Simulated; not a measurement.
Trial structure: H8OSi3 (intended: SMILES O[SiH2][SiH2][SiH3]), bond O1-H5 stretched by 1.4 A.

```xyz
12

O      2.9338     0.2136     0.5138
Si     1.2815     0.5244     0.8580
Si    -0.0068    -0.6861    -0.5056
Si    -2.1501    -0.2656    -0.0454
H      3.2585     1.0586    -1.6984
H      0.9950     1.9530     0.6591
H      0.9924     0.1562     2.2517
H      0.2779    -0.3209    -1.9011
H      0.2693    -2.1156    -0.3015
H     -2.4262    -0.6260     1.3531
H     -3.0077    -1.0580    -0.9389
H     -2.4176     1.1664    -0.2448
```
Charge 0, spin multiplicity 1.

Problem. What does the optimisation end at, by PBE/def2-TZVP, restricted?

Solution. After 20 energy evaluations the energy has fallen by 132.8 kcal/mol and the intended bonds are there. Against the start: Newly counted as bonds: O1–H5 (2.39 → 0.97 Å). The end point (C1): minimum.

Final geometry:
```xyz
12

O      3.0518     0.4348     0.2732
Si     1.4399     0.6500     0.6667
Si    -0.0269    -0.6571    -0.6375
Si    -2.2706    -0.3061    -0.0303
H      3.2925     0.6105    -0.6492
H      1.0296     2.0893     0.5309
H      1.3427     0.2614     2.1051
H      0.1413    -0.2953    -2.0861
H      0.3045    -2.1134    -0.4974
H     -2.4796    -0.6660     1.4074
H     -3.1881    -1.1415    -0.8676
H     -2.6369     1.1334    -0.2154
```

Bonds are judged by distance (1.2 times the sum of covalent radii, 1.32 for bridging hydrogen, 1.5 where pieces are held stiffly; atoms across a flat four-ring of two O, N, S or halogen bridges, and doubly bridged s-block atoms, are not joined).
